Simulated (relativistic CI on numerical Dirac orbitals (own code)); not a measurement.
Sensitivity of the levels of Lv VI to α and to the nuclear radius

Method of calculation: Dirac-Coulomb-Breit CI, separate exchange-only KLI orbitals for each configuration, valence Slater integrals scaled by 0.85, P86 correlation energy added to each configuration, derivatives by finite differences, QED left out (own radial code, finite nucleus).

Configurations in the expansion (outside the closed core [Rn] 5f14): 6d¹⁰7s, 6d⁹7s², 6d¹⁰7p, 6d¹⁰7d, 6d⁸7s7p², 6d⁹7s6f, 6d⁹7s7p, 6d⁸7s²7p. Levels of other configurations are missing.

With x = (α/α₀)² − 1 an excitation energy changes as ω = ω₀ + qx; K = 2q/ω₀ is the relative enhancement. Terms are leading LS components, so labels can repeat. The field-shift factor is F = δν/δ⟨r²⟩ for the transition from the lowest level.

Lowest level 6d¹⁰7s ²S1/2.

| Level | ω₀ (cm⁻¹) | q (cm⁻¹) | K | F (GHz/fm²) |
| --- | --- | --- | --- | --- |
| 6d⁹7s² ²D5/2 | 55935.8 | -333400 | -11.9 | 2850 |
| 6d⁹7s² ²D3/2 | 99024.0 | -302500 | -6.11 | 2960 |
| 6d¹⁰7p ²P°1/2 | 104550.5 | 51250 | 0.98 | -1940 |
| 6d⁹7s7p ⁴P°5/2 | 144577.7 | -273700 | -3.79 | 788 |
| 6d⁹7s7p ⁴F°7/2 | 155887.3 | -268500 | -3.44 | 792 |
| 6d⁹7s7p ²P°3/2 | 158127.9 | -264700 | -3.35 | 765 |
| 6d⁹7s7p ²F°5/2 | 158919.4 | -265000 | -3.34 | 769 |
| 6d⁹7s7p ⁴F°3/2 | 188999.5 | -244800 | -2.59 | 917 |
| 6d¹⁰7p ²P°3/2 | 197165.0 | 109600 | 1.11 | -1830 |
| 6d⁹7s7p ²F°5/2 | 199949.4 | -292100 | -2.92 | 1270 |
| 6d⁹7s7p ⁴P°3/2 | 203985.2 | -204700 | -2.01 | 1030 |
| 6d⁸7s²7p ⁴D°7/2 | 204195.2 | -604300 | -5.92 | 3610 |
| 6d⁹7s7p ⁴D°1/2 | 207432.1 | -223700 | -2.16 | 859 |
| 6d⁸7s²7p ²G°9/2 | 209556.1 | -610900 | -5.83 | 3670 |
| 6d⁸7s²7p ²P°3/2 | 219206.8 | -475300 | -4.34 | 2670 |
| 6d⁸7s²7p ²F°5/2 | 219576.5 | -539000 | -4.91 | 3140 |
| 6d⁸7s²7p ²P°1/2 | 233939.8 | -571200 | -4.88 | 3410 |
| 6d⁹7s7p ⁴F°9/2 | 239898.0 | -70090 | -0.584 | 211 |
| 6d⁹7s7p ²D°5/2 | 245278.3 | -255900 | -2.09 | 1340 |
| 6d⁸7s²7p ⁴G°7/2 | 248066.8 | -352700 | -2.84 | 2330 |
| 6d⁹7s7p ⁴D°7/2 | 250326.7 | -307800 | -2.46 | 1710 |
| 6d⁹7s7p ⁴P°3/2 | 250413.4 | -87790 | -0.701 | 306 |
| 6d⁸7s²7p ⁴F°5/2 | 250821.8 | -387900 | -3.09 | 2590 |

At this charge configurations can still be misplaced by up to about 7 % of their energy. Levels and lines within the n = 5 or 6 shells can be off by up to 10 % or somewhat more, and those that change n by about 2 %, since core polarisation is missing.
